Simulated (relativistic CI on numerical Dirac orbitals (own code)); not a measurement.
**Rn XXXV: computed level list**

These numbers are calculated, not measured: Dirac-Coulomb-Breit CI, orbitals from a KLI potential per configuration, a model potential for QED, unscaled Slater integrals (own radial code, finite nucleus).

Configuration list (outside the closed core [Ar] 3d10 4p6 4d10): 4s2 4f6, 4s2 4f5 5s, 4s2 4f5 5p, 4s 4f7, 4s2 4f5 6s. Levels of other configurations are missing.

The lowest level is 4s2 4f6 5D_0, with 44 % of that term; Hund's rules for 4s2 4f6 give 7F with J = 0, of which the calculation keeps J, while another term leads.

```csv
No.,Configuration,Term,J,E (cm⁻¹),%,Landé g,jj configuration (%)
1,4s2 4f6,5D,0,0.0,44,,4f5/2^6 (88)
2,4s2 4f6,5D,1,39524.7,46,1.494,4f5/2^5 4f7/2 (87)
3,4s2 4f6,7F,2,67408.9,60,1.437,4f5/2^4 4f7/2^2 (52)
4,4s2 4f6,7F,3,85868.0,63,1.399,4f5/2^4 4f7/2^2 (43)
5,4s2 4f6,5G,6,94857.6,23,1.160,4f5/2^5 4f7/2 (79)
6,4s2 4f6,7F,4,98835.4,59,1.375,4f5/2^4 4f7/2^2 (42)
7,4s2 4f6,7F,0,103519.1,61,,4f5/2^4 4f7/2^2 (74)
8,4s2 4f6,7F,5,105826.5,47,1.339,4f5/2^4 4f7/2^2 (42)
9,4s2 4f6,7F,6,129520.4,29,1.084,4f5/2^4 4f7/2^2 (68)
10,4s2 4f6,7F,1,136277.2,40,1.354,4f5/2^4 4f7/2^2 (54)
11,4s2 4f6,3F,2,138581.8,31,0.896,4f5/2^5 4f7/2 (48)
12,4s2 4f6,3G,3,146847.2,26,0.939,4f5/2^5 4f7/2 (50)
13,4s2 4f6,5L,7,155232.5,43,1.012,4f5/2^4 4f7/2^2 (92)
14,4s2 4f6,3H,4,156392.9,21,0.987,4f5/2^5 4f7/2 (46)
15,4s2 4f6,7F,5,156514.4,22,1.024,4f5/2^4 4f7/2^2 (44)
16,4s2 4f6,5D,2,161386.8,47,1.270,4f5/2^4 4f7/2^2 (66)
17,4s2 4f6,3M,10,171335.6,34,1.071,4f5/2^4 4f7/2^2 (90)
18,4s2 4f6,5L,8,172931.1,41,1.043,4f5/2^4 4f7/2^2 (77)
19,4s2 4f6,5L,6,174878.7,25,1.092,4f5/2^4 4f7/2^2 (44)
20,4s2 4f6,5D,3,175584.8,25,1.129,4f5/2^4 4f7/2^2 (69)
21,4s2 4f6,3H,5,176276.8,15,1.071,4f5/2^4 4f7/2^2 (64)
22,4s2 4f6,5H,4,177983.9,27,1.078,4f5/2^4 4f7/2^2 (65)
23,4s2 4f6,5G,2,183796.9,35,1.091,4f5/2^4 4f7/2^2 (69)
24,4s2 4f6,5L,9,184001.2,46,1.079,4f5/2^4 4f7/2^2 (66)
25,4s2 4f6,5H,4,192824.6,25,0.986,4f5/2^4 4f7/2^2 (84)
26,4s2 4f6,5D,3,193426.8,24,1.153,4f5/2^4 4f7/2^2 (59)
27,4s2 4f6,5H,7,194823.6,25,1.101,4f5/2^3 4f7/2^3 (50)
28,4s2 4f6,5I,5,196344.1,27,1.058,4f5/2^4 4f7/2^2 (80)
29,4s2 4f6,5K,6,196518.6,26,1.061,4f5/2^4 4f7/2^2 (73)
30,4s2 4f6,5D,0,196618.8,64,,4f5/2^3 4f7/2^3 (53)
31,4s2 4f6,5G,4,203598.9,23,1.027,4f5/2^4 4f7/2^2 (58)
32,4s2 4f6,5G,3,204343.6,30,0.993,4f5/2^3 4f7/2^3 (62)
33,4s2 4f6,5K,8,205705.0,26,1.041,4f5/2^4 4f7/2^2 (74)
34,4s2 4f6,5I,6,206236.9,26,1.059,4f5/2^4 4f7/2^2 (81)
35,4s2 4f6,5K,5,206318.0,33,1.008,4f5/2^4 4f7/2^2 (45)
36,4s2 4f6,5F,1,209479.9,46,0.580,4f5/2^3 4f7/2^3 (59)
37,4s2 4f6,5K,7,213658.5,26,1.075,4f5/2^4 4f7/2^2 (60)
38,4s2 4f6,3I,6,216127.1,21,1.080,4f5/2^4 4f7/2^2 (59)
39,4s2 4f6,5I,8,217378.9,42,1.141,4f5/2^3 4f7/2^3 (57)
40,4s2 4f6,3F,4,217890.6,31,1.126,4f5/2^4 4f7/2^2 (48)
41,4s2 4f6,5G,2,218328.4,57,0.671,4f5/2^4 4f7/2^2 (52)
42,4s2 4f6,3O,10,221409.3,42,1.040,4f5/2^3 4f7/2^3 (87)
43,4s2 4f6,5F,2,221553.9,23,1.167,4f5/2^4 4f7/2^2 (46)
44,4s2 4f6,5H,3,226508.4,31,0.939,4f5/2^3 4f7/2^3 (53)
45,4s2 4f6,3H,5,228346.1,34,1.061,4f5/2^3 4f7/2^3 (60)
```

Energies count from the lowest computed level. Filled j subshells are mostly left out of the jj labels.

The mean weight of the leading LS term, summed over parents, in these 45 levels is 35 %, and that of the leading jj configuration (from the same eigenvectors) 63 %, so jj coupling describes them better and the LS labels are nominal.

At this charge energies of transitions that change n are usually good to better than 1 %, and those within a shell (Δn = 0) to a few per cent. Terms inside the open d or f shell come out 10 to 20 % too wide with unscaled integrals.

LS names give the leading component of a level, which can be under half, so a name can repeat, a term be missing and a line seem to break the LS rules.

Time and hardware: the run behind this took 2.4 s (wall time) on one thread (processor not recorded).
